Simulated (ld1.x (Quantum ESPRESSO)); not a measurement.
**Debugging a pseudopotential input (Be, ld1.x (Quantum ESPRESSO) 7.5)**

Command:

```bash
ld1.x < Be.in > Be.out
```

Input:

```
&input
   title='Be', zed=4., rel=1, dft='noxc', iswitch=3,
   config='[He] 2s0 2p0 3d-2',
   nld=3, rlderiv=4.45, eminld=-12.0, emaxld=5.0, deld=0.04
 /
 &inputp
   pseudotype=3, lpaw=.true., tm=.true., lloc=-1, rcloc=2.15,
   nlcc=.false.,
   which_augfun='PSQ', rmatch_augfun_nc=.true.,
   file_pseudopw='Be.UPF', file_wfcaegen='ae.wfc', file_wfcncgen='nc.wfc', file_beta='beta', file_chi='chi', file_wfcusgen='us.wfc'
 /
6
1S  1  0   2.00   0.00  0.70  0.85  0.0
2S  2  0   0.00   0.00  0.70  0.85  0.0
2P  2  1   0.00   0.00  3.25  3.50  0.0
2P  2  1   0.00  -0.75  3.25  3.50  0.0
3D  3  2  -2.00   0.05  3.05  4.10  0.0
3D  3  2  -2.00   1.05  3.05  4.10  0.0
 &test
   configts(1)='1s2 2s0 2p0'
 /
```

Output:

```
Program LD1 v.7.5

 %%%%%%%%%%%%%%%%%%%%%%%%%%%%%%%%%%%%%%%%%%%%%%%%%%%%%%%%%%%%%%%%%%%%%%%%%%%%%%
     Error in routine set_dft_from_name (1):
     NOXC: unrecognized dft
 %%%%%%%%%%%%%%%%%%%%%%%%%%%%%%%%%%%%%%%%%%%%%%%%%%%%%%%%%%%%%%%%%%%%%%%%%%%%%%

     stopping ...
```

Q: This input was made by a single change from one that runs to its end. What was changed?

A: The change: functional typed as noxc. The program refuses the input: "set_dft_from_name: NOXC: unrecognized dft".
